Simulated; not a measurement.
Geometry optimisation, DFT PBE-D3(BJ), scalar-relativistic, plane waves, PAW.

Input file:

```yaml
crystal:
  lattice:
    - [7.67918, 0.0, 0.0]
    - [0.0, 7.67918, 0.0]
    - [0.0, 0.0, 20.554362]
  atoms:
    - { symbol: H, position: [0.40939201, 0.0, 0.04865147] }
    - { symbol: H, position: [0.09060797, 0.0, 0.04865147] }
    - { symbol: H, position: [0.90939198, 0.0, 0.04865147] }
    - { symbol: H, position: [0.59060795, 0.0, 0.04865147] }
    - { symbol: H, position: [0.40939201, 0.49999998, 0.04865147] }
    - { symbol: H, position: [0.09060797, 0.49999998, 0.04865147] }
    - { symbol: H, position: [0.90939198, 0.49999998, 0.04865147] }
    - { symbol: H, position: [0.59060795, 0.49999998, 0.04865147] }
    - { symbol: Si, position: [0.24999999, 0.0, 0.09075932] }
    - { symbol: Si, position: [0.74999997, 0.0, 0.09075932] }
    - { symbol: Si, position: [0.24999999, 0.49999998, 0.09075932] }
    - { symbol: Si, position: [0.74999997, 0.49999998, 0.09075932] }
    - { symbol: Si, position: [0.24999999, 0.24999999, 0.1568037] }
    - { symbol: Si, position: [0.74999997, 0.24999999, 0.1568037] }
    - { symbol: Si, position: [0.24999999, 0.74999997, 0.1568037] }
    - { symbol: Si, position: [0.74999997, 0.74999997, 0.1568037] }
    - { symbol: Si, position: [0.0, 0.24999999, 0.22284807] }
    - { symbol: Si, position: [0.49999998, 0.24999999, 0.22284807] }
    - { symbol: Si, position: [0.0, 0.74999997, 0.22284807] }
    - { symbol: Si, position: [0.49999998, 0.74999997, 0.22284807] }
    - { symbol: Si, position: [0.0, 0.0, 0.28889245] }
    - { symbol: Si, position: [0.49999998, 0.0, 0.28889245] }
    - { symbol: Si, position: [0.0, 0.49999998, 0.28889245] }
    - { symbol: Si, position: [0.49999998, 0.49999998, 0.28889245] }
    - { symbol: Si, position: [0.24999999, 0.09690689, 0.35007168] }
    - { symbol: Si, position: [0.74999997, 0.09690689, 0.35007168] }
    - { symbol: Si, position: [0.24999999, 0.40309309, 0.35007168] }
    - { symbol: Si, position: [0.74999997, 0.40309309, 0.35007168] }
    - { symbol: H, position: [0.74999997, 0.03101975, 0.41618231] }
    - { symbol: H, position: [0.24999999, 0.46898023, 0.41618231] }
    - { symbol: H, position: [0.74999997, 0.46898023, 0.41618231] }
    - { symbol: Si, position: [1.06906983, 0.33085713, 0.53245933], spin: 1.0 }
    - { symbol: Cl, position: [1.15361375, 0.5640602, 0.49973343] }
    - { symbol: Cl, position: [0.82504661, 0.28753707, 0.49973343] }
    - { symbol: Cl, position: [1.22863879, 0.14122141, 0.49973343] }
    - { symbol: Cl, position: [1.06906983, 0.33085713, 0.6307353] }
magnetization:
  spin_polarized: true
basis:
  ecutwfc: 420.0
kpoints:
  mp_grid: { grid: [2, 2, 1] }
hamiltonian:
  xc: pbe
  dispersion: d3bj
  pseudopotentials: { kind: paw, paw: { folder: soft_1 } }
scf:
  occupations: { method: fermi_dirac, width: 0.02 }
  lower_state_search: "off"
relax:
  f_tol: 0.03
  max_steps: 60
  adjacent_minimum: "off"
  constraints: [{ sites: [0, 1, 2, 3, 4, 5, 6, 7, 8, 9, 10, 11] }]
output:
  write_density: true
  write_potential: true
  elf: true
  volumetric_format: npy
```

Command:

```bash
$ dft run input.yaml --threads 4 --pin off --max-ram 10240MiB --backend cpu --events-out ev --progress --plain --runs-dir out
```

Problem. Where does it end, and by what steps?

Solution. The forces met the threshold. The force dipped under the threshold on the way, but the program's further checks kept it going. Limits of this set-up: coarse k mesh, slab without dipole correction, a typed lattice constant that wasn't relaxed here. After 27 steps the energy has fallen by 1.389 eV; Cl34 moved furthest, 1.70 Å.

```json
{"step": "0", "energy less start (eV)": "0.0000", "largest force component (eV/Å)": "1.829", "accepted": "yes"}
{"step": "1", "energy less start (eV)": "-0.9208", "largest force component (eV/Å)": "0.424", "accepted": "yes"}
{"step": "2", "energy less start (eV)": "-1.1776", "largest force component (eV/Å)": "0.197", "accepted": "yes"}
{"step": "3", "energy less start (eV)": "-1.2771", "largest force component (eV/Å)": "0.089", "accepted": "yes"}
{"step": "4", "energy less start (eV)": "-1.3221", "largest force component (eV/Å)": "0.045", "accepted": "yes"}
{"step": "5", "energy less start (eV)": "-1.3372", "largest force component (eV/Å)": "0.054", "accepted": "yes"}
{"step": "6", "energy less start (eV)": "-1.3331", "largest force component (eV/Å)": "0.161", "accepted": "no"}
{"step": "7", "energy less start (eV)": "-1.3397", "largest force component (eV/Å)": "0.015", "accepted": "yes"}
{"step": "8", "energy less start (eV)": "-1.3407", "largest force component (eV/Å)": "0.021", "accepted": "yes"}
{"step": "9", "energy less start (eV)": "-1.3421", "largest force component (eV/Å)": "0.036", "accepted": "yes"}
{"step": "10", "energy less start (eV)": "-1.3439", "largest force component (eV/Å)": "0.081", "accepted": "yes"}
{"step": "11", "energy less start (eV)": "-1.3464", "largest force component (eV/Å)": "0.154", "accepted": "yes"}
{"step": "12", "energy less start (eV)": "-1.3506", "largest force component (eV/Å)": "0.188", "accepted": "yes"}
{"step": "13", "energy less start (eV)": "-1.3566", "largest force component (eV/Å)": "0.162", "accepted": "yes"}
{"step": "14", "energy less start (eV)": "-1.3560", "largest force component (eV/Å)": "0.156", "accepted": "no"}
{"step": "15", "energy less start (eV)": "-1.3632", "largest force component (eV/Å)": "0.054", "accepted": "yes"}
{"step": "16", "energy less start (eV)": "-1.3674", "largest force component (eV/Å)": "0.036", "accepted": "yes"}
{"step": "17", "energy less start (eV)": "-1.3730", "largest force component (eV/Å)": "0.083", "accepted": "yes"}
{"step": "18", "energy less start (eV)": "-1.3786", "largest force component (eV/Å)": "0.146", "accepted": "yes"}
{"step": "19", "energy less start (eV)": "-1.3813", "largest force component (eV/Å)": "0.174", "accepted": "yes"}
{"step": "20", "energy less start (eV)": "-1.3848", "largest force component (eV/Å)": "0.131", "accepted": "yes"}
{"step": "21", "energy less start (eV)": "-1.3813", "largest force component (eV/Å)": "0.293", "accepted": "no"}
{"step": "22", "energy less start (eV)": "-1.3872", "largest force component (eV/Å)": "0.044", "accepted": "yes"}
{"step": "23", "energy less start (eV)": "-1.3880", "largest force component (eV/Å)": "0.044", "accepted": "yes"}
{"step": "24", "energy less start (eV)": "-1.3883", "largest force component (eV/Å)": "0.039", "accepted": "yes"}
{"step": "25", "energy less start (eV)": "-1.3886", "largest force component (eV/Å)": "0.018", "accepted": "yes"}
{"step": "26", "energy less start (eV)": "-1.3886", "largest force component (eV/Å)": "0.018", "accepted": "yes"}
{"step": "27", "energy less start (eV)": "-1.3889", "largest force component (eV/Å)": "0.017", "accepted": "yes"}
```

```xyz
36
Lattice="7.6792 0.0000 0.0000 0.0000 7.6792 0.0000 0.0000 0.0000 20.5544" Properties=species:S:1:pos:R:3
H 3.144 0.000 1.000
H 0.696 0.000 1.000
H 6.983 0.000 1.000
H 4.535 0.000 1.000
H 3.144 3.840 1.000
H 0.696 3.840 1.000
H 6.983 3.840 1.000
H 4.535 3.840 1.000
Si 1.920 0.000 1.865
Si 5.759 0.000 1.865
Si 1.920 3.840 1.865
Si 5.759 3.840 1.865
Si 1.917 1.918 3.154
Si 5.761 1.920 3.155
Si 1.919 5.760 3.266
Si 5.761 5.761 3.263
Si 0.005 1.922 4.463
Si 3.835 1.923 4.452
Si -0.001 5.758 4.666
Si 3.842 5.757 4.659
Si -0.005 0.087 5.928
Si 3.845 0.087 5.912
Si 0.000 3.749 5.926
Si 3.845 3.749 5.914
Si 1.925 0.743 7.071
Si 5.753 0.713 7.134
Si 1.927 3.144 7.126
Si 5.758 3.125 7.125
H 5.733 0.174 8.534
H 1.939 3.666 8.532
H 5.745 3.669 8.521
Si 6.945 2.789 11.468
Cl 7.381 4.691 10.887
Cl 4.953 2.432 11.236
Cl 8.010 1.471 10.333
Cl 7.451 2.547 13.425
```

Whether the end is a true minimum wasn't checked by a vibrational analysis.

Run time: 11 min on 4 threads of Arm Neoverse V1, with other jobs on the host, peak memory 2.8 GiB.
